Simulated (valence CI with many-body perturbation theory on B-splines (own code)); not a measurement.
## Rg104+: calculated level list

Calculated by relativistic CI+MBPT: five valence electrons over a frozen Dirac-Fock core [He], a basis of 11 s, 11 p, 10 d, 8 f, 5 g, 2 h functions for each j, with the one-electron correlation potential Σ1 (screened to all orders), the two-electron term Σ2, the three-electron term Σ3, Breit, model QED; selected single and double excitations, second order for the rest, scaled by the run's own slope (own B-spline code, finite nucleus).

The last digits are not significant, and no measured levels were compared; by estimate large intervals hold to a few tenths of a per cent, small ones and those within an open d or f shell to about a per cent. Among the levels kept, up to 5000 cm⁻¹ of a level comes from second order outside the variational space, and about a tenth of that is noise between levels of different J, which matters for small intervals. The start configuration was taken from a lighter ion of the sequence.

Levels 1 to 45 of 109, with energies above the lowest level, (2s^2 2p1/2^2 2p3/2) J=3/2. "Leading %" is the weight of the configuration and term that name the level; weights of strongly mixed levels are sums over their largest components and can fall short. In the jj column 3d3/2^4 stands for four electrons in 3d with j = 3/2. Lifetimes count E1, E2, E3, M1 and M2 decay at the calculated energies, and are blank where another channel may lead or the interval is too uncertain; long ones can be off by a factor of two.

```csv
No.,Configuration,Term,J,E (× 10³ cm⁻¹),Leading %,Lifetime,g,Second component,Leading jj
1,2s2 2p3,2P°,3/2,0.00,50,,1.252,28 % 2s2 2p3 2D°,2s^2 2p1/2^2 2p3/2 (100 %)
2,2s2 2p3,4S°,3/2,85326,56,109 fs,1.394,44 % 2s2 2p3 2D°,2s^2 2p1/2 2p3/2^2 (100 %)
3,2s2 2p3,2D°,5/2,85421,100,537 fs,1.105,,2s^2 2p1/2 2p3/2^2 (100 %)
4,2s2 2p3,2P°,1/2,86335,100,204 fs,0.527,,2s^2 2p1/2 2p3/2^2 (100 %)
5,2s 2p4,4P,5/2,90341,67,3.76 fs,1.376,33 % 2s 2p4 2D,2s 2p1/2^2 2p3/2^2 (100 %)
6,2s 2p4,2S,1/2,91954,66,1.16 fs,1.879,23 % 2s 2p4 4P,2s 2p1/2^2 2p3/2^2 (100 %)
7,2s 2p4,2P,3/2,91982,55,593 as,1.125,34 % 2s 2p4 2D,2s 2p1/2^2 2p3/2^2 (100 %)
8,2s2 2p2 3s,4P,1/2,151130,45,481 as,1.950,33 % 2s2 2p2 3s 2S,2s^2 2p1/2^2 3s (100 %)
9,2s2 2p2 3p,2P°,1/2,152660,48,32.1 fs,0.609,37 % 2s2 2p2 3p 4D°,2s^2 2p1/2^2 3p1/2 (100 %)
10,2s2 2p3,2P°,3/2,172250,50,37.3 fs,1.246,28 % 2s2 2p3 2D°,2s^2 2p3/2^3 (99 %)
11,2s 2p4,4P,3/2,176350,88,1.18 fs,1.555,8 % 2s 2p4 2D,2s 2p1/2 2p3/2^3 (100 %)
12,2s 2p4,2D,5/2,176640,67,1.20 fs,1.226,33 % 2s 2p4 4P,2s 2p1/2 2p3/2^3 (100 %)
13,2s 2p4,2D,3/2,177840,58,504 as,0.929,41 % 2s 2p4 2P,2s 2p1/2 2p3/2^3 (100 %)
14,2s 2p4,2P,1/2,177870,66,499 as,1.291,34 % 2s 2p4 4P,2s 2p1/2 2p3/2^3 (100 %)
15,2s2 2p2 3p,2P°,3/2,177910,37,6.55 fs,1.297,19 % 2s2 2p2 3p 4D°,2s^2 2p1/2^2 3p3/2 (100 %)
16,2s2 2p2 3d,2D,3/2,179060,44,690 as,0.762,31 % 2s2 2p2 3d 4F,2s^2 2p1/2^2 3d3/2 (100 %)
17,2p5,2P°,3/2,183430,99,402 as,1.249,,2p1/2^2 2p3/2^3 (99 %)
18,2s2 2p2 3d,2D,5/2,184170,38,126 as,1.167,17 % 2s2 2p2 3d 4D,2s^2 2p1/2^2 3d5/2 (100 %)
19,2s2 2p2 4s,4P,1/2,230160,45,720 as,1.974,33 % 2s2 2p2 4s 2S,2s^2 2p1/2^2 4s (100 %)
20,2s2 2p2 4p,2P°,1/2,230750,48,1.18 fs,0.635,37 % 2s2 2p2 4p 4D°,2s^2 2p1/2^2 4p1/2 (100 %)
21,2s2 2p2 3s,4P,3/2,236900,88,832 as,1.612,9 % 2s2 2p2 3s 2P,2s^2 2p1/2 2p3/2 3s (100 %)
22,2s2 2p2 3s,2D,5/2,236980,66,737 as,1.246,34 % 2s2 2p2 3s 4P,2s^2 2p1/2 2p3/2 3s (100 %)
23,2s2 2p2 3s,2P,1/2,237040,67,363 as,1.255,33 % 2s2 2p2 3s 4P,2s^2 2p1/2 2p3/2 3s (100 %)
24,2s2 2p2 3s,2D,3/2,237110,64,381 as,0.884,36 % 2s2 2p2 3s 2P,2s^2 2p1/2 2p3/2 3s (100 %)
25,2s2 2p2 3p,4P°,1/2,238340,50,37.4 fs,1.699,28 % 2s2 2p2 3p 4D°,2s^2 2p1/2 2p3/2 3p1/2 (100 %)
26,2s2 2p2 3p,4D°,3/2,238360,52,36.1 fs,1.070,24 % 2s2 2p2 3p 2D°,2s^2 2p1/2 2p3/2 3p1/2 (100 %)
27,2s2 2p2 3p,2F°,5/2,238390,51,36.1 fs,0.979,30 % 2s2 2p2 3p 2D°,2s^2 2p1/2 2p3/2 3p1/2 (100 %)
28,2s2 2p2 3p,2P°,3/2,239320,43,16.1 fs,1.249,22 % 2s2 2p2 3p 2D°,2s^2 2p1/2 2p3/2 3p1/2 (98 %)
29,2s2 2p2 4p,2P°,3/2,241110,34,2.57 fs,1.315,17 % 2s2 2p2 4p 4D°,2s^2 2p1/2^2 4p3/2 (93 %)
30,2s 2p3 3s,4P°,5/2,241390,50,952 as,1.518,23 % 2s 2p3 3s 6S°,2s 2p1/2^2 2p3/2 3s (100 %)
31,2s2 2p2 4d,2D,3/2,241580,44,861 as,0.779,31 % 2s2 2p2 4d 4F,2s^2 2p1/2^2 4d3/2 (100 %)
32,2s 2p3 3s,2P°,3/2,241920,33,432 as,1.347,20 % 2s 2p3 3s 4S°,2s 2p1/2^2 2p3/2 3s (93 %)
33,2s 2p3 3s,2P°,1/2,242850,44,282 as,0.803,28 % 2s 2p3 3s 4D°,2s 2p1/2^2 2p3/2 3s (100 %)
34,2s 2p3 3p,2D,5/2,242990,28,286 as,1.251,19 % 2s 2p3 3p 4D,2s 2p1/2^2 2p3/2 3p1/2 (100 %)
35,2s 2p3 3p,4P,3/2,243060,30,690 as,1.573,18 % 2s 2p3 3p 6P,2s 2p1/2^2 2p3/2 3p1/2 (100 %)
36,2s 2p3 3s,2P°,3/2,243060,41,483 as,1.329,20 % 2s 2p3 3s 4S°,2s 2p1/2^2 2p3/2 3s (99 %)
37,2s2 2p2 4d,2D,5/2,243770,38,280 as,1.181,17 % 2s2 2p2 4d 4D,2s^2 2p1/2^2 4d5/2 (100 %)
38,2s2 2p2 4f,2F°,5/2,243940,43,548 as,0.837,29 % 2s2 2p2 4f 4G°,2s^2 2p1/2^2 4f5/2 (100 %)
39,2s 2p3 3p,2P,1/2,244340,37,212 as,1.247,19 % 2s 2p3 3p 4P,2s 2p1/2^2 2p3/2 3p1/2 (100 %)
40,2s 2p3 3p,2D,3/2,244340,37,308 as,0.927,20 % 2s 2p3 3p 4F,2s 2p1/2^2 2p3/2 3p1/2 (100 %)
41,2s2 2p2 4f,2F°,7/2,244920,39,573 as,1.125,17 % 2s2 2p2 4f 2G°,2s^2 2p1/2^2 4f7/2 (100 %)
42,2s2 2p2 3p,4D°,5/2,263550,50,6.28 fs,1.379,37 % 2s2 2p2 3p 4P°,2s^2 2p1/2 2p3/2 3p3/2 (100 %)
43,2s2 2p2 3p,2P°,1/2,263580,38,6.22 fs,1.532,29 % 2s2 2p2 3p 4P°,2s^2 2p1/2 2p3/2 3p3/2 (100 %)
44,2s2 2p2 3p,2F°,7/2,263590,66,6.16 fs,1.167,34 % 2s2 2p2 3p 4D°,2s^2 2p1/2 2p3/2 3p3/2 (100 %)
45,2s2 2p2 3p,2D°,3/2,263600,52,6.15 fs,1.033,22 % 2s2 2p2 3p 2P°,2s^2 2p1/2 2p3/2 3p3/2 (100 %)
```

The ionisation energy to 2s2 2p2 3P_0 of the next ion comes out as 39830 eV. All 109 levels together are meant to be complete up to 295530 × 10³ cm⁻¹.

The run behind this took 84 s of wall time on one thread of Arm Neoverse V1. The host was shared, so the time is rough.
